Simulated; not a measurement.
InEt3 adduct: PBE0-D4/def2-TZVP single points on relaxed structures, gas phase. Core potentials for In, no spin–orbit coupling. Binding counts from free atoms in the multiplicity of their measured ground term, without zero-point energy. A dash marks a value that wasn't run or was left out as unsound. The structures are stationary points that may keep the symmetry of their start. Remarks come from the PBE and PBE0 runs and from stability tests at other levels; not every state was tested. HOMO above LUMO (over both spins in singlets and doublets, within one spin in higher multiplets; at PBE or PBE0), or a gap under 0.15 eV within one spin, warns that the state may not be the lowest or that an electron is smeared out.

```
                 species  atoms    state            geometry  HOMO (eV)  LUMO (eV)  gap (eV)  vertical IE (eV)  vertical triplet (eV)  binding per atom (eV)  point group (within 0.1 Å)                                                                                                                                                                     remarks
   In(H2S)Et3 (C6H17InS)     25  singlet  r2SCAN-D4/def2-SVP      -6.16      -0.35      5.81              7.77                   4.60                   3.71                           –  gap within one spin near zero at PBE or PBE0 (+1 doublet), HOMO above LUMO (+1 doublet), gap within one spin near zero at PBE or PBE0 (triplet), HOMO above LUMO (triplet)
In(AsMe3)Et3 (C9H24AsIn)     35  singlet  r2SCAN-D4/def2-SVP      -5.95       0.37      6.32                 –                      –                   3.82                          C3  gap within one spin near zero at PBE or PBE0 (+1 doublet), HOMO above LUMO (+1 doublet), gap within one spin near zero at PBE or PBE0 (triplet), HOMO above LUMO (triplet)
```

Question: Estimate the rows for In(PH3)Et3 (C6H18InP) (singlet, r2SCAN-D4/def2-SVP geometry).

Answer: 
```json
{"species": "In(PH3)Et3 (C6H18InP)", "atoms": "26", "state": "singlet", "geometry": "r2SCAN-D4/def2-SVP", "HOMO (eV)": "-6.13", "LUMO (eV)": "-0.08", "gap (eV)": "6.05", "vertical IE (eV)": "7.73", "vertical triplet (eV)": "4.72", "binding per atom (eV)": "3.67", "point group (within 0.1 Å)": "–", "remarks": "gap within one spin near zero at PBE or PBE0 (+1 doublet), HOMO above LUMO (+1 doublet), gap within one spin near zero at PBE or PBE0 (triplet), HOMO above LUMO (triplet)"}
```

The gap (eV) runs from 5.81 (In(H2S)Et3) to 6.32 (In(AsMe3)Et3).

Wall times, where recorded: PBE0-D4/def2-SVP single point (35 atoms), 19 s; r2SCAN-D4/def2-SVP relaxation (3 runs, 25 to 35 atoms), 35 s to 2 min each; PBE0-D4/def2-TZVP single point (8 runs, 25 to 35 atoms), 15 s to 6.6 min each. They ran on 4 threads of AMD EPYC 7R43 or Arm Neoverse V2. Launch command: `dft run in.yaml --threads 4 --pin off --events-out ev --progress --plain --max-ram 6963MiB`. Each time covers all that its run computed. The hosts were shared, and the program was a development build.
